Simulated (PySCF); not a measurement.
**Two-dimensional NMR puzzle**

Compound of formula C8H7NO. Correlations simulated from computed shifts and the bond graph:

HSQC (one-bond C–H):
```csv
δH,δC
7.20,139.7
7.19,119.4
6.73,118.7
6.51,116.6
6.28,95.8
```

COSY cross peaks (H two or three bonds apart, from the bond graph; peaks can be absent where the dihedral angle is near 90°):
```csv
δH,δH
7.20,6.73
7.19,6.51
6.73,6.28
```

HMBC (two and three bonds, from the bond graph):
```csv
δH,δC
7.20,"155.5, 118.7, 95.8"
7.19,"155.5, 119.4, 116.6"
6.73,"155.5, 139.7, 95.8"
6.51,"119.4, 116.6"
6.28,"155.5, 139.7, 118.7"
```

Carbons without hydrogens: δ 155.5.

Theory: GIAO PBE0/pcSseg-1 shieldings, geometry from GFN2-xTB, in PySCF 2.14.0 with density-fitted response routines (single conformer, one averaged value for each set of equivalent atoms, no solvent model, non-relativistic Hamiltonian).

δ = σ(ref) − σ, references computed at the same level: 1H (31.72 ppm), 13C (186.93 ppm) against TMS.

Exchangeable hydrogens are left out of these lists.

Problem. Assemble the structure.

Solution. `c1coc(-n2cccc2)c1`.

Structure with atom numbers: `[cH:1]1[cH:2][o:3][c:4](-[n:5]2[cH:6][cH:7][cH:8][cH:9]2)[cH:10]1` (H(Xn): hydrogen on atom n).

- δC 155.5 is C4, an aromatic carbon bearing nitrogen.
- δC 139.7 is C2, an aromatic CH next to the ring oxygen (δH 7.20).
- δC 119.4 is C6/C9, an aromatic CH next to a ring nitrogen (δH 7.19).
- δC 118.7 is C1, an aromatic CH (δH 6.73).
- δC 116.6 is C7/C8, an aromatic CH (δH 6.51).
- δC 95.8 is C10, an aromatic CH (δH 6.28).
- HMBC from δH 7.20 reaches the proton-free carbon C4.
- HMBC from δH 7.19 reaches the proton-free carbon C4.
- HMBC from δH 6.73 reaches the proton-free carbon C4.
- HMBC from δH 6.28 reaches the proton-free carbon C4.
- COSY links 7.20–6.73, 7.19–6.51, 6.73–6.28.

The data come from this structure; uniqueness wasn't tested.

Shifts are as computed. Against solution values, carbons near 30 ppm lie about +3 ppm off and those near 130 ppm about +5 ppm. Of 1211 compounds with measured shifts, 218 miss one by over three times the rms of a fit or turn the order of signals round; such compounds aren't used in these exercises.

Timing: the PBE0/pcSseg-1 NMR shielding run behind this (17 atoms in its input) needed 70 s of wall time on one thread of AMD EPYC 7R43, with a peak memory of 0.91 GiB. The host was shared with other jobs, which can slow a run.
